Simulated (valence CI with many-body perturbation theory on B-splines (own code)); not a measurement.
# E1 transitions of Fl³¹⁺

Computed by valence CI with perturbative core correlation (CI+MBPT): five valence electrons over a frozen Dirac-Fock core [Xe] 4f14 5d10, radial functions for each j: 7 s, 7 p, 7 d, 7 f, 4 g, 2 h, with the one-electron correlation potential Σ1, the two-electron term Σ2, the three-electron term Σ3, Breit, model QED; selected CI, second order for the rest, scaled by the run's own slope (own B-spline code, finite nucleus).

The last digits are not significant, and no measured levels were compared; by estimate large intervals hold to a few tenths of a per cent, small ones and those within an open d or f shell to about a per cent. Among the levels kept, up to 1100 cm⁻¹ of a level comes from second order outside the variational space, and about a tenth of that is noise between levels of different J, which matters for small intervals. The start configuration was taken from a lighter ion of the sequence.

Lines 51 to 100 of 530 in falling wavelength, among levels below 33.115 eV, chosen from the strongest by gf and those to the six lowest levels. Wavelengths and rates use the calculated energies. Electric multipoles are in the length gauge, E1 and E2 with the static RPA response of the core. Weak lines are less certain than strong ones. Lines between different terms over intervals too small for the method are left out, as are lines whose strength nearly cancels. Where a level lies close to another of its J and parity, the split of strength between their lines is uncertain. The highest levels of a list are the least certain.

Levels are named by their leading jj configuration (3d3/2^4 stands for four electrons in 3d with j = 3/2), which in mixed levels can hold well under half, so a name can repeat and another be missing. Letters in brackets count levels of one name in rising energy.

| λ vac (nm) | Upper | Lower | A (s⁻¹) | S (a.u.) |
| --- | --- | --- | --- | --- |
| 202.3 | (5f5/2^2 5f7/2^2 6s) J=11/2 [f] | (5f5/2^3 5f7/2^2) J=13/2 [e] | 2.16e+03 | 1.06e-04 |
| 201.4 | (5f5/2^2 5f7/2^2 6s) J=11/2 [b] | (5f5/2^3 5f7/2^2) J=11/2 [c] | 6.81e+03 | 3.30e-04 |
| 201.3 | (5f5/2^4 5f7/2) J=9/2 [b] | (5f5/2^4 6s) J=7/2 | 6.14e+02 | 2.47e-05 |
| 200.9 | (5f5/2^2 5f7/2^2 6s) J=13/2 [f] | (5f5/2^3 5f7/2^2) J=13/2 [e] | 2.78e+03 | 1.55e-04 |
| 199.9 | (5f5/2^3 5f7/2 6s) J=11/2 [c] | (5f5/2^4 5f7/2) J=11/2 [b] | 1.44e+04 | 6.81e-04 |
| 198.5 | (5f5/2^2 5f7/2 6s^2) J=13/2 | (5f5/2^3 5f7/2 6s) J=13/2 [c] | 2.81e+03 | 1.52e-04 |
| 196.7 | (5f5/2^2 5f7/2^2 6s) J=17/2 [a] | (5f5/2^3 5f7/2^2) J=15/2 [b] | 1.29e+03 | 8.75e-05 |
| 193.9 | (5f5/2^3 5f7/2 6s) J=7/2 [a] | (5f5/2^4 5f7/2) J=9/2 [a] | 5.17e+03 | 1.49e-04 |
| 193.0 | (5f5/2^2 5f7/2 6s^2) J=7/2 | (5f5/2^3 5f7/2 6s) J=7/2 [f] | 3.76e+03 | 1.07e-04 |
| 192.8 | (5f5/2^2 5f7/2^2 6s) J=9/2 [c] | (5f5/2^3 5f7/2^2) J=11/2 [c] | 5.38e+03 | 1.90e-04 |
| 191.0 | (5f5/2^3 5f7/2 6s) J=13/2 [a] | (5f5/2^4 5f7/2) J=11/2 [a] | 3.02e+03 | 1.45e-04 |
| 190.3 | (5f5/2^2 5f7/2^2 6s) J=9/2 [b] | (5f5/2^3 5f7/2^2) J=11/2 [b] | 2.69e+03 | 9.16e-05 |
| 190.0 | (5f5/2^3 5f7/2 6s) J=5/2 [d] | (5f5/2^4 5f7/2) J=5/2 [b] | 4.46e+03 | 9.06e-05 |
| 189.9 | (5f5/2^3 5f7/2 6s) J=7/2 [b] | (5f5/2^4 5f7/2) J=7/2 [b] | 3.99e+03 | 1.08e-04 |
| 188.1 | (5f5/2^2 5f7/2^2 6s) J=13/2 [d] | (5f5/2^3 5f7/2^2) J=13/2 [d] | 8.68e+03 | 3.99e-04 |
| 187.9 | (5f5/2^2 5f7/2^2 6s) J=17/2 [b] | (5f5/2^3 5f7/2^2) J=15/2 [c] | 3.90e+03 | 2.30e-04 |
| 187.0 | (5f5/2^2 5f7/2^2 6s) J=15/2 [d] | (5f5/2^3 5f7/2^2) J=13/2 [d] | 4.85e+03 | 2.51e-04 |
| 183.3 | (5f5/2^4 6s) J=7/2 | (5f5/2^5) J=5/2 | 7.73e+02 | 1.88e-05 |
| 181.7 | (5f5/2^3 5f7/2 6s) J=9/2 [c] | (5f5/2^4 5f7/2) J=11/2 [b] | 2.62e+04 | 7.76e-04 |
| 180.8 | (5f5/2^3 5f7/2 6s) J=15/2 [a] | (5f5/2^4 5f7/2) J=13/2 | 1.98e+03 | 9.24e-05 |
| 178.2 | (5f5/2^2 5f7/2^2 6s) J=13/2 [d] | (5f5/2^3 5f7/2^2) J=11/2 [e] | 5.96e+03 | 2.33e-04 |
| 175.7 | (5f5/2^3 5f7/2 6s) J=3/2 [c] | (5f5/2^4 5f7/2) J=5/2 [b] | 5.56e+04 | 5.96e-04 |
| 174.4 | (5f5/2^3 5f7/2^2) J=17/2 [c] | (5f5/2^3 5f7/2 6s) J=15/2 [b] | 3.25e+03 | 1.53e-04 |
| 173.3 | (5f5/2^2 5f7/2^2 6s) J=7/2 [b] | (5f5/2^3 5f7/2^2) J=9/2 [d] | 7.25e+03 | 1.49e-04 |
| 172.5 | (5f5/2^3 5f7/2 6s) J=11/2 [b] | (5f5/2^4 5f7/2) J=13/2 | 3.95e+03 | 1.20e-04 |
| 171.7 | (5f5/2^2 5f7/2^2 6s) J=13/2 [e] | (5f5/2^3 5f7/2^2) J=13/2 [d] | 2.82e+03 | 9.86e-05 |
| 171.1 | (5f5/2^2 5f7/2^2 6s) J=15/2 [b] | (5f5/2^3 5f7/2^2) J=17/2 [b] | 4.54e+03 | 1.79e-04 |
| 170.8 | (5f5/2^3 5f7/2 6s) J=11/2 [e] | (5f5/2^3 6s^2) J=9/2 | 2.58e+03 | 7.62e-05 |
| 170.4 | (5f5/2^2 5f7/2^3) J=13/2 [c] | (5f5/2^3 5f7/2 6s) J=13/2 [c] | 2.79e+03 | 9.55e-05 |
| 170.2 | (5f5/2^3 5f7/2 6s) J=9/2 [d] | (5f5/2^4 5f7/2) J=11/2 [b] | 3.94e+03 | 9.59e-05 |
| 169.5 | (5f5/2^2 5f7/2^2 6s) J=13/2 [b] | (5f5/2^3 5f7/2^2) J=15/2 [b] | 3.71e+03 | 1.25e-04 |
| 168.8 | (5f5/2^2 5f7/2^2 6s) J=15/2 [c] | (5f5/2^3 5f7/2^2) J=15/2 [c] | 7.55e+03 | 2.87e-04 |
| 168.8 | (5f5/2^2 5f7/2^2 6s) J=3/2 [c] | (5f5/2^3 5f7/2^2) J=5/2 [c] | 8.83e+03 | 8.38e-05 |
| 167.5 | (5f5/2^2 5f7/2^2 6s) J=5/2 [e] | (5f5/2^3 5f7/2^2) J=7/2 [f] | 2.09e+04 | 2.91e-04 |
| 167.5 | (5f5/2^2 5f7/2^2 6s) J=5/2 [c] | (5f5/2^3 5f7/2^2) J=5/2 [c] | 1.06e+04 | 1.47e-04 |
| 166.0 | (5f5/2^2 5f7/2^2 6s) J=7/2 [e] | (5f5/2^3 5f7/2^2) J=5/2 [e] | 4.05e+03 | 7.31e-05 |
| 165.5 | (5f5/2^2 5f7/2^2 6s) J=9/2 [g] | (5f5/2^3 5f7/2^2) J=7/2 [f] | 3.57e+03 | 7.99e-05 |
| 164.9 | (5f5/2^2 5f7/2^2 6s) J=11/2 [e] | (5f5/2^3 5f7/2^2) J=13/2 [d] | 4.69e+04 | 1.24e-03 |
| 164.7 | (5f5/2^2 5f7/2^2 6s) J=7/2 [e] | (5f5/2^3 5f7/2^2) J=7/2 [f] | 9.97e+03 | 1.76e-04 |
| 164.2 | (5f5/2^2 5f7/2^2 6s) J=9/2 [f] | (5f5/2^3 5f7/2^2) J=11/2 [d] | 7.89e+03 | 1.72e-04 |
| 163.5 | (5f5/2^2 5f7/2^2 6s) J=13/2 [e] | (5f5/2^3 5f7/2^2) J=11/2 [e] | 2.56e+03 | 7.72e-05 |
| 163.2 | (5f5/2^3 5f7/2 6s) J=11/2 [b] | (5f5/2^4 5f7/2) J=11/2 [a] | 1.31e+04 | 3.37e-04 |
| 162.1 | (5f5/2^3 5f7/2 6s) J=11/2 [c] | (5f5/2^4 5f7/2) J=9/2 [b] | 1.45e+04 | 3.65e-04 |
| 162.0 | (5f5/2^2 5f7/2^3) J=9/2 [b] | (5f5/2^3 5f7/2 6s) J=9/2 [c] | 3.92e+03 | 8.23e-05 |
| 161.7 | (5f5/2^2 5f7/2^3) J=7/2 [c] | (5f5/2^3 5f7/2 6s) J=7/2 [d] | 5.59e+03 | 9.33e-05 |
| 161.4 | (5f5/2^2 5f7/2^2 6s) J=11/2 [c] | (5f5/2^3 5f7/2^2) J=9/2 [d] | 5.77e+03 | 1.44e-04 |
| 160.2 | (5f5/2^2 5f7/2^3) J=9/2 [d] | (5f5/2^3 5f7/2 6s) J=7/2 [e] | 5.09e+03 | 1.03e-04 |
| 160.1 | (5f5/2^2 5f7/2^2 6s) J=5/2 [b] | (5f5/2^3 5f7/2^2) J=3/2 [b] | 1.51e+04 | 1.83e-04 |
| 160.1 | (5f5/2^2 5f7/2^2 6s) J=11/2 [b] | (5f5/2^3 5f7/2^2) J=9/2 [b] | 3.26e+03 | 7.91e-05 |
| 159.4 | (5f5/2^3 5f7/2 6s) J=9/2 [b] | (5f5/2^4 5f7/2) J=9/2 [a] | 3.85e+03 | 7.69e-05 |

The run behind this took 20 min on one thread of Intel Xeon at 2.3 GHz. The host was shared, so the time is rough.
